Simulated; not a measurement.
Reactions of `C[Si](O)(O)Br`.

Computed with an electronic-structure code on PBE0-D4/def2-TZVP structures; ΔE is electronic, products minus reactants. CBS: MP2 limit from def2 TZ/QZ plus the TZ coupled-cluster correction, frozen cores. This one scheme is used for every species, atoms too. Functionals use def2-TZVPP. No spin–orbit coupling; open shells (•) take unrestricted orbitals. Spin–orbit coupling would lower the free atoms: a little for C, O, Si; clearly for Br. Bonds to Br are less sure, by a few kJ/mol each and by 10 to 20 or more in all where they break to atoms, as the def2 sets lack core-valence functions. Scalar relativity is left out up to krypton. Each species was taken in one conformer, which may not be the lowest.

```json
{"reaction": "`C[Si](O)(O)Br` → `[CH2]` (triplet) + `O[SiH](O)Br`", "B2PLYP (kJ/mol)": "481", "ωB97M-V (kJ/mol)": "497", "ωB97X-V (kJ/mol)": "502"}
{"reaction": "`C[Si](O)(O)Br` + HBr → `O[Si](O)(Br)Br` + CH₄", "B2PLYP (kJ/mol)": "-82", "ωB97M-V (kJ/mol)": "-81", "ωB97X-V (kJ/mol)": "-81"}
{"reaction": "`C[Si](O)(O)Br` + SiH₄ → `C[Si](O)(O)[SiH3]` + HBr", "B2PLYP (kJ/mol)": "133", "ωB97M-V (kJ/mol)": "137", "ωB97X-V (kJ/mol)": "129"}
{"reaction": "`C[Si](O)(O)Br` → CH₃OH + `O[Si]Br`", "B2PLYP (kJ/mol)": "344", "ωB97M-V (kJ/mol)": "349", "ωB97X-V (kJ/mol)": "362"}
{"reaction": "`C[Si](O)(O)Br` + `CNC` → `CN(C)[Si](O)(O)Br` + CH₄", "B2PLYP (kJ/mol)": "-69", "ωB97M-V (kJ/mol)": "-71", "ωB97X-V (kJ/mol)": "-70"}
{"reaction": "`C[Si](O)(O)Br` → Br• + C• + 5 H• + 2 O• + Si•", "B2PLYP (kJ/mol)": "3797", "ωB97M-V (kJ/mol)": "3856", "ωB97X-V (kJ/mol)": "3850"}
{"reaction": "`C[Si](O)(O)Br` + `CBBO` → `O[SiH](O)Br` + `CBBOC`", "B2PLYP (kJ/mol)": "101", "ωB97M-V (kJ/mol)": "106", "ωB97X-V (kJ/mol)": "101"}
{"reaction": "`C[Si](O)(O)Br` + NH₃ → `C[Si](N)(O)Br` + H₂O", "B2PLYP (kJ/mol)": "49", "ωB97M-V (kJ/mol)": "47", "ωB97X-V (kJ/mol)": "47"}
{"reaction": "`C[Si](O)(O)Br` + `C[SiH](O)O` → `C[SiH](O)O[Si](C)(O)O` + HBr", "B2PLYP (kJ/mol)": "-24", "ωB97M-V (kJ/mol)": "-23", "ωB97X-V (kJ/mol)": "-24"}
{"reaction": "`C[Si](O)(O)Br` + `BO` → `BO[Si](C)(O)O` + HBr", "B2PLYP (kJ/mol)": "-2", "ωB97M-V (kJ/mol)": "1", "ωB97X-V (kJ/mol)": "1"}
```

Question: Give the CCSD(T)/CBS values in the same order. (Estimate.)

Answer: the program gave: 492, -84, 132, 361, -72, 3872, 106, 44, -24, 0 kJ/mol.

Largest T1 diagnostic: 0.014, for `BO`.

Wall times of runs on species here (2 to 18 atoms): PBE0-D4/def2-TZVPP single point (21 runs), 0.2 to 9.6 s each on 2 to 4 threads, plus one NVIDIA H100 GPU for 4 of the runs; B97M-V/def2-TZVPP single point (18 runs), 0.55 to 22 s each on 2 to 4 threads, plus one NVIDIA H100 GPU for 2 of the runs; CCSD(T)/def2-TZVPP single point (21 runs), 0.3 s to 3.2 min each on 2 to 4 threads, plus one NVIDIA H100 GPU for 6 of the runs; PBE0-D4/def2-TZVP vibrational analysis (17 runs), 0.8 s to 2.9 min each on 2 to 4 threads, plus one NVIDIA H100 GPU for 2 of the runs. They ran on various AMD EPYC and Arm Neoverse processors (where recorded). Some hosts and some GPUs were shared, so the times are rough. The program was a development build.
